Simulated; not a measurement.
Relaxation path of Ga(Me)3 (multiplicity 1). Method: PBE0/def2-TZVP, unrestricted as run.

```xyz
13

Ga    -0.0021    -0.0049     0.0001
C     -1.4649    -1.4552    -0.1472
H     -1.1664    -2.2276    -0.8881
H     -2.4177    -1.0540    -0.4612
H     -1.5748    -1.9741     0.7621
C     -0.1748     1.7417    -1.0962
H      0.6286     1.7816    -1.8114
H     -0.0760     2.6312    -0.4468
H     -1.1118     1.8024    -1.6138
C      1.6079    -0.2631     1.2608
H      1.9973     0.6871     1.5733
H      2.4135    -0.8237     0.7229
H      1.3412    -0.8416     2.1455
```
Charge 0, spin multiplicity 1.

Energy above the end point at the optimiser's evaluations (trial steps that it rejected included):

```
evaluation  kcal/mol
----------  --------
1               5.20
3               0.22
5               0.06
7               0.05
9               0.05
12              0.04
14              0.03
16              0.03
18              0.02
20              0.01
22              0.01
24              0.01
26              0.01
28              0.01
30              0.00
33              0.00
35              0.00
37              0.00
39              0.00
41              0.00
```

Distances along the way (Å):

| evaluation | Ga1–C6 | Ga1–C2 | Ga1–C10 |
|---|---|---|---|
| 1 | 2.07 | 2.07 | 2.06 |
| 9 | 1.98 | 1.98 | 1.98 |
| 17 | 1.98 | 1.98 | 1.98 |
| 25 | 1.98 | 1.98 | 1.98 |
| 33 | 1.98 | 1.98 | 1.98 |
| 41 | 1.98 | 1.98 | 1.98 |

Outcome: the intended bonds are there, in a shape that is trigonal planar; minimum (C1). No other multiplicity that converged ends lower. <S²> = 0.00.
